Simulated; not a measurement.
The numbers below are computed, except where a source is named.
Correlation energies from several functionals, in hartree. Species: Lr3+ [Rn] 5f14; Ba [Xe] 6s2; Be2+ [He]; Ra65+ [Ar] 3d5; Pb4+ [Xe] 4f14 5d10. Level of theory: non-relativistic Kohn-Sham, exchange-only LDA, spin-polarised, spherical densities, point nucleus (a radial shooting solver on a logarithmic mesh with Libxc functionals). Every spin shell is full or empty, so the densities are truly spherical. Functionals are evaluated on that one density, not self-consistently.

PW92: Lr3+ -10.977; Ba -5.3535; Be2+ -0.14954; Ra65+ -3.0469; Pb4+ -8.3660
PZ: Lr3+ -10.992; Ba -5.3546; Be2+ -0.14881; Ra65+ -3.0405; Pb4+ -8.3732
Wigner: Lr3+ -5.4639; Ba -2.9685; Be2+ -0.10414; Ra65+ -1.1975; Pb4+ -4.2568
PBE: Lr3+ -6.6167; Ba -3.0052; Be2+ -0.045548; Ra65+ -1.2361; Pb4+ -4.9241
PBEsol: Lr3+ -7.3594; Ba -3.3996; Be2+ -0.058113; Ra65+ -1.4447; Pb4+ -5.5033
LYP: Lr3+ -5.6292; Ba -2.8313; Be2+ -0.049160; Ra65+ -1.2382; Pb4+ -4.3240
P86: Lr3+ -7.3972; Ba -3.4192; Be2+ -0.047922; Ra65+ -1.8426; Pb4+ -5.5227
PW91: Lr3+ -7.0771; Ba -3.2455; Be2+ -0.052961; Ra65+ -1.4619; Pb4+ -5.2845
TPSS: Lr3+ -6.6131; Ba -3.0078; Be2+ -0.046588; Ra65+ -1.2413; Pb4+ -4.9217
revTPSS: Lr3+ -6.6570; Ba -3.0460; Be2+ -0.049114; Ra65+ -1.2503; Pb4+ -4.9585
SCAN: Lr3+ -6.6775; Ba -3.0160; Be2+ -0.041471; Ra65+ -1.2427; Pb4+ -4.9288
r2SCAN: Lr3+ -6.6788; Ba -3.0352; Be2+ -0.041471; Ra65+ -1.2537; Pb4+ -4.9431
B95: Lr3+ -8.2970; Ba -3.6849; Be2+ -0.055536; Ra65+ -1.9302; Pb4+ -6.1360
Tao-Mo: Lr3+ -6.5007; Ba -2.9067; Be2+ -0.031619; Ra65+ -1.1847; Pb4+ -4.8168

Cost: 5 timed runs behind this took 0.05 to 0.31 s of wall time each (median 0.22 s), on one thread (processor not recorded).
